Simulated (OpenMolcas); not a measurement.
Pa4+ with 6 ligands (bromide, chloride on the axis) in tetragonal octahedral coordination (D4h). The axial distance is 0.947 times the equatorial one, R.

```yaml
Program: OpenMolcas 26.06
Method: "SS-CASPT2, IPEA 0.25 Eh, imaginary shift 0.1 Eh (closed shells correlated: 6s 6p and the ligand valence shells)"
Basis: ANO-RCC-VDZP [8s7p5d3f1g]
Scalar_Hamiltonian: DKH2, point nucleus
Active_space: 1 electron in 7 orbitals (5f)
State_averaging: 2S+1 = 2 odd, 7 roots
Spin-orbit_coupling: state interaction with AMFI integrals over the reference wave functions
```

All ligands move together. At R = 2.64 Å the width of the lowest J multiplet is 2335 cm-1, and at R = 2.93 Å it is 1458 cm-1.

A third run gives 1762 cm-1. What distance was it run at?

With a power law R^-n the two known points give n = -ln(1458 / 2335) / ln(2.93 / 2.64) = 4.52. Then R = 2.64 × (2335 / 1762)^(1/4.52) = 2.810 Å. The run was at 2.81 Å, so the estimate is off by 0 Å.

Over all roots computed the reference weight is 0.67 in R = 2.64, 0.67 in R = 2.81, 0.68 in R = 2.93; a low but even weight reflects the number of correlated electrons. Splittings of an f shell from a small cluster at a set distance can be off by tens of per cent, mostly too small. No measured value stands beside these numbers; the geometry was imposed, not optimised, and the real ion may take another.

Time and hardware: 3 timed runs behind this (inputs of 7 atoms) needed 55 to 68 s of wall time each, on one thread of Arm Neoverse V1 or Arm Neoverse V2. Launch command: `OMP_NUM_THREADS=1 MOLCAS_MEM=2457 MOLCAS_PROJECT=a pymolcas a.inp > a.log`. The hosts were shared, so the times are rough.
